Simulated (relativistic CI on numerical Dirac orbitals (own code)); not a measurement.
**Slater and spin-orbit integrals, Fl LI**

These numbers are calculated, not measured: Dirac-Coulomb-Breit CI, KLI orbitals optimised for each configuration, QED by a radiative potential, unscaled Slater integrals (own radial code, finite nucleus).

Slater integrals F^k, G^k are unscaled and averaged over j, outside the closed core [Kr] 4d10; ζ comes from projecting the Hamiltonian with its Breit term on Σ l·s of the shell.

- 4f¹⁴5s²5p²: F^2(5p,5p) = 228000, ζ(5p) = 1.6554e+06 cm⁻¹; <r>(5p) = 0.4485, <r^2>(5p) = 0.2264 (bohr units).
- 4f¹⁴5s²5p5d: ζ(5p) = 1.6571e+06, F^2(5p,5d) = 217640, G^1(5p,5d) = 264960, G^3(5p,5d) = 170050, ζ(5d) = 163500 cm⁻¹; <r>(5p) = 0.4485, <r^2>(5p) = 0.2264, <r>(5d) = 0.4807, <r^2>(5d) = 0.2607 (bohr units).
- 4f¹⁴5s5p³: F^2(5p,5p) = 228050, G^1(5s,5p) = 280540, ζ(5p) = 1.6512e+06 cm⁻¹; <r>(5s) = 0.4076, <r^2>(5s) = 0.1857, <r>(5p) = 0.4484, <r^2>(5p) = 0.2263 (bohr units).

Averages of the first 10 configurations, taken without configuration mixing, which lowers the lowest level and can move excited configurations by several eV; other configurations of the list can lie among them:

```tsv
Configuration	Parity	States	Average energy above the lowest level (eV)
4f¹⁴5s²5p²	even	15	408.9
4f¹⁴5s²5p5d	odd	60	723.3
4f¹⁴5s5p³	odd	40	732.4
4f¹⁴5s²5d²	even	45	1040.7
4f¹⁴5p⁴	even	15	1065.9
4f¹⁴5s²5p5f	even	84	969.9
4f¹⁴5s5p²5d	even	300	1042.7
4f¹⁴5s²5p5g	odd	108	1186.9
4f¹⁴5s²5f²	even	91	1531.5
4f¹⁴5s5p²5f	odd	420	1289.9
```

Time and hardware: the run behind this took 0.94 s (wall time) on one thread (processor not recorded).
